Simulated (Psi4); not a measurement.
The Psi4 input:
```
memory 2 GB

molecule {
0 2
  O    -1.07370959   -0.42926071   -0.00428227
  C    -0.04616944    0.18751753    0.00141223
  O     1.15027992    0.11826974    0.00194013
  H    -0.33554598    1.36282262    0.01026371
}

set basis 6-311g**
set reference uhf
set freeze_core true
set mp2_type conv
set scf_type pk
set puream true
set d_convergence 1e-8

energy('ccsd(t)')
print_variables()
```

### Question
What is the computed coupled-cluster correlation energy (without the perturbative part) (Psi4 with CCSD(T)/6-311G**)?

### Answer
-0.5304 Eh

### Question
Predict the nuclear repulsion energy at this geometry.

### Answer
64.1669 Eh

This value follows from the nuclear charges and positions alone. The correlation energy belongs to the state on which the SCF converged, which isn't shown to be the lowest.

### Question
Roughly what does it cost on one core?

### Answer
roughly 20 core-seconds.
